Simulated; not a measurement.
The numbers below are computed, except where a source is named.
Pb IV, configuration [Xe] 4f14 5d10 6s1. Code: a radial shooting solver on a logarithmic mesh with Libxc functionals. Model: Dirac Kohn-Sham, PBEsol, spin-unpolarised, spherical densities, point nucleus.

X-ray form factor f0, the Fourier transform of the density (f0(0) = 79):

sin(theta)/lambda (1/angstrom)  f0 (electrons)
0.05                                    78.284
0.1                                     76.257
0.15                                    73.235
0.2                                     69.613
0.25                                    65.747
0.3                                     61.903
0.4                                     54.846
0.5                                     48.915
0.6                                     44.008
0.8                                     36.293
1                                       30.245
1.25                                    24.311
1.5                                     20.058
2                                       15.329

Cost: the calculation behind this took 0.19 s on one thread (processor not recorded).
